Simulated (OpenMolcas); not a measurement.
Ag2+ with 5 ligands (cyanide (C-bound)) in trigonal bipyramidal coordination (D3h). The axial distance is 0.97 times the equatorial one, R.

```
Program             : OpenMolcas
Method              : SS-CASPT2, IPEA 0.25 Eh, imaginary shift 0.1 Eh (closed shells correlated: 4s 4p and the ligand valence shells)
Basis               : ANO-RCC-VDZP [6s5p3d1f]
Scalar Hamiltonian  : DKH2, point nucleus
Active space        : 9 electrons in 5 orbitals (4d)
State averaging     : 2S+1 = 2 even, 5 roots
Spin-orbit coupling : state interaction with AMFI integrals over the reference wave functions
```

All ligands move together. At R = 2.2 Å the first state of the same spin is 25260 cm-1, and at R = 2.33 Å it is 19220 cm-1.

Task: A third run gives 22700 cm-1. What distance was it run at?

Result: With a power law R^-n the two known points give n = -ln(19220 / 25260) / ln(2.33 / 2.2) = 4.76. Then R = 2.2 × (25260 / 22700)^(1/4.76) = 2.250 Å. The run was at 2.25 Å, so the estimate is off by 0 Å.

Roots that are degenerate in the reference are averaged as groups; the widest CASPT2 spread within a group is 31 cm-1 (the 2-fold group of multiplicity 2 near 22700 cm-1 above the lowest state of its run, R = 2.25). Shifts and gaps below about the spread of the groups concerned are not significant. Over all roots computed the reference weight is 0.60 in R = 2.2, 0.60 in R = 2.25, 0.60 in R = 2.33; a low but even weight reflects the number of correlated electrons. Ligand-to-metal charge-transfer states are missing. No π* orbital is active, which lowers the field, and the bond length is a model value, so 10Dq can be off either way by tens of per cent, and charge-transfer states below the high d-d states are missing. The least metal-like active orbital is 69 % on the metal (Löwdin) and no ligand orbital is active, so the numbers are rough (holds for R = 2.2). The least metal-like active orbital is 71 % on the metal (Löwdin) and no ligand orbital is active, so the numbers are rough (holds for R = 2.25). The least metal-like active orbital is 74 % on the metal (Löwdin) and no ligand orbital is active, so the numbers are rough (holds for R = 2.33). No measured value stands beside these numbers; the geometry was imposed, not optimised, and the real ion may take another.

Run times: 3 timed runs behind this (inputs of 11 atoms) needed 1.9 to 2 min of wall time each, on one thread of Arm Neoverse V1. Launch command: `OMP_NUM_THREADS=1 MOLCAS_MEM=2457 MOLCAS_PROJECT=a pymolcas a.inp > a.log`. The hosts were shared with other jobs.
